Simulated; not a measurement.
Spin states of iodine monochloride, started from a rough parent molecule geometry. Each multiplicity (1, 3) was relaxed separately from this start (or a copy with other small noise):

```xyz
2

Cl     1.1551    -0.0115     0.0067
I     -1.1551     0.0115    -0.0067
```

Charge 0. Energies are electronic, without zero-point terms. Runs at multiplicity 5 are not shown (unconverged, doubtful or too high), so this orders the listed states alone. The multiplicity alone is fixed; the spatial state is the one that the search reached.

### Question
Give the order of the spin states from B3LYP (VWN5)/def2-TZVP with def2 ECPs (unrestricted).

### Answer
Singlet < triplet. The singlet lies lowest; the triplet follows 33.2 kcal/mol above it.

```tsv
state	ΔE (kcal/mol)	<S²>	point group	bonding	Hessian
singlet	0.0	0.00	C∞v	same bonds	minimum
triplet	33.2	2.01	C∞v	same bonds	minimum
```

- singlet: Bond lengths (Å): Cl1–I2 2.346.
- triplet: Bonds (Å): Cl1–I2 2.712.

Spin–orbit coupling is left out, which matters for heavy atoms.
